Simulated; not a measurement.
CuP, closed-shell singlet (lowest of 2S+1 = 1, 3, 5 at CCSD(T)/def2-TZVPP on PBE0 minima; our sources give no spin for the ground state, which may be another), most abundant isotopes (62.9296 and 30.9738 u). Constants from fifth-degree fits in 1/R to seven points on the lowest solution found; no spin–orbit coupling, no relativity up to Kr; ω_e x_e and α_e move by some per cent with the fit.

Correlated levels freeze the inner cores; with def2 sets outer-core shells near the valence are correlated too. CBS: X⁻³ extrapolation of the correlation energy, Hartree–Fock from the larger set.

Run with an electronic-structure code. Values without a source in brackets are computed.

```
level                                r_e (Å)  ω_e (cm⁻¹)  ω_e x_e (cm⁻¹)  α_e (cm⁻¹)
-----------------------------------  -------  ----------  --------------  ----------
PBE/def2-TZVPP                        2.0961       404.0            1.60     0.00107
CCSD(T)/CBS(def2-TZVPP, def2-QZVPP)   2.0872       388.9            1.99     0.00143
```

Task: Derive the rotational constants, the centrifugal constant, the fundamental, the zero-point energy and the force constant.

Result: 
μ = 20.75715 u.
- PBE/def2-TZVPP: B_e = 16.8576/(μ r_e²) = 0.18485 cm⁻¹; B₀ = B_e − α_e/2 = 0.18431 cm⁻¹; D = 4B_e³/ω_e² = 1.55e-07 cm⁻¹; fundamental ω_e − 2ω_e x_e = 401 cm⁻¹; zero-point energy ω_e/2 − ω_e x_e/4 = 202 cm⁻¹; k = μ(2πcω_e)² = 200 N/m; the line J = 1 ← 0 at 2B₀ = 11.05 GHz
- CCSD(T)/CBS(def2-TZVPP, def2-QZVPP): B_e = 16.8576/(μ r_e²) = 0.18642 cm⁻¹; B₀ = B_e − α_e/2 = 0.18570 cm⁻¹; D = 4B_e³/ω_e² = 1.71e-07 cm⁻¹; fundamental ω_e − 2ω_e x_e = 385 cm⁻¹; zero-point energy ω_e/2 − ω_e x_e/4 = 194 cm⁻¹; k = μ(2πcω_e)² = 185 N/m; the line J = 1 ← 0 at 2B₀ = 11.13 GHz

Doubts at one or more of the structures used: a restricted determinant that unrestricted orbitals would lower (CCSD(T)/CBS(def2-TZVPP, def2-QZVPP)).
